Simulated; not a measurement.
Program: an electronic-structure code. Geometries: PBE0-D4/def2-TZVP. ΔE: electronic, gas phase. CCSD(T)/CBS is the MP2 limit (def2-TZVPP, def2-QZVPP) plus CCSD(T) − MP2 in def2-TZVPP, frozen cores. This one scheme is used for every species. DFT in def2-TZVPP. HSE06 is defined as in plane-wave codes. Elements past krypton have def2 core potentials. For Br, In outer-core shells are correlated without core-valence functions, which leaves a few kJ/mol of doubt a bond. Scalar relativity is left out up to krypton. Each species was taken in one conformer, which may not be the lowest.

`[Cl][In]([Br])[Br]` + CH₃OH → `C[O][In]([Cl])[Br]` + HBr  (ligand exchange at the In–Br bond)

| level | ΔE (kJ/mol) | difference from CCSD(T)/CBS |
| --- | --- | --- |
| PBE-D4 | 102.9 | -2.9 |
| revPBE-D4 | 101.4 | -4.4 |
| B97M-V | 103.8 | -2.0 |
| ωB97X-V | 106.9 | 1.1 |
| ωB97M-V | 109.7 | 3.9 |
| PBE-QIDH | 115.2 | 9.4 |
| revPBE | 105.8 | 0.0 |
| BLYP | 100.0 | -5.8 |
| r2SCANh | 111.1 | 5.3 |
| HSE06 | 116.0 | 10.2 |
| CAM-B3LYP | 106.4 | 0.6 |
| HF/def2-SVP | 129.3 | 23.5 |
| MP2/def2-SVP | 103.9 | -1.9 |
| SCS-MP2/def2-TZVPP | 104.5 | -1.3 |
| CCSD/def2-TZVPP | 107.0 | 1.2 |
| MP2/def2-QZVPP | 107.0 | 1.2 |
| CCSD(T)/CBS | 105.8 | 0 |

Largest T1 diagnostic among the species: 0.014.

From BLYP to BHLYP (50 % exact exchange), in def2-TZVPP and without D4, ΔE moves by +19.1 kJ/mol. In def2-TZVPP, CCSD(T) changes the Hartree–Fock value by −28.2 kJ/mol (the triples alone add −4.3 kJ/mol) and MP2 changes it by −25.2 kJ/mol. At CCSD(T), def2-SVP lies −3.6 kJ/mol from the extrapolated value and def2-TZVPP −3.1 kJ/mol.

CCSD(T)/CBS has its own doubt, a few kJ/mol and more with outer-core shells, so smaller differences from it don't rank the levels.

Wall-clock times of runs on species here (2 to 8 atoms): revPBE-D4/def2-TZVPP single point (4 runs), 0.59 to 3.4 s each on 2 to 4 threads; wB97X-V/def2-TZVPP single point (4 runs), 1.1 to 14 s each on 2 to 4 threads; MP2/def2-QZVPP single point (2 runs), 4.4 to 7 s each on 2 to 4 threads, plus one NVIDIA H100 GPU for one of the runs; CCSD(T)/def2-QZVPP single point (2 runs), 6.5 to 87 s each on 2 threads. They ran on AMD EPYC 7R13 or AMD EPYC 9R45 (where recorded). Some hosts and some GPUs were shared, and the program was a development build.
